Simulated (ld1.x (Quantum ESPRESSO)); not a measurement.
Building the PAW potential for Ra (PBE, fully relativistic).

ld1.x (Quantum ESPRESSO) 7.5 input, shortened:

```
&input
   title='Ra', zed=88., rel=2, dft='PBE', iswitch=3,
   config='[Rn] 6d0 7s2 7p0', rel_dist='average'
 /
 &inputp
   pseudotype=3, lpaw=.true., tm=.true., lloc=-1, rcloc=3.30,
   nlcc=.true., new_core_ps=.true.,
   which_augfun='BESSEL', rmatch_augfun=1.90
 /
6
7S  1  0   2.00   0.00  1.85  2.00  0.0
7S  1  0   0.00   2.50  1.85  2.00  0.0
7P  2  1   0.00   0.00  3.55  4.10  0.0
7P  2  1   0.00   1.15  3.55  4.10  0.0
6D  3  2   0.00   0.00  3.00  4.15  0.0
6D  3  2   0.00   4.35  3.00  4.15  0.0
 &test
   configts(1)='6d0 7s2 7p0'
 /
```

Open shells are filled in proportion to 2j + 1 (rel_dist='average').

All-electron outer shells of the reference configuration (PBE, scalar-relativistic, ld1.x):

```csv
shell,level (eV),outermost node (bohr),outermost maximum (bohr)
6s,-34.97,0.86,1.53
6p,-16.58,0.98,1.84
7s,-3.28,2.00,4.10
6d,-1.31,1.22,3.03
7p,-1.01,2.56,5.74
```

(1) Is a potential produced?

Answers

(1) No. ld1.x (Quantum ESPRESSO) 7.5 stopped with "run_pseudo: Errors in PS-KS equation": the pseudo-atom solver did not find the valence states with the expected number of nodes, which is the usual sign of a ghost state. Before that it printed "Warning: n=1, l=0 expected 0 nodes, found 1".

The run behind this lasted 1.2 s of wall time on one thread (processor not recorded).
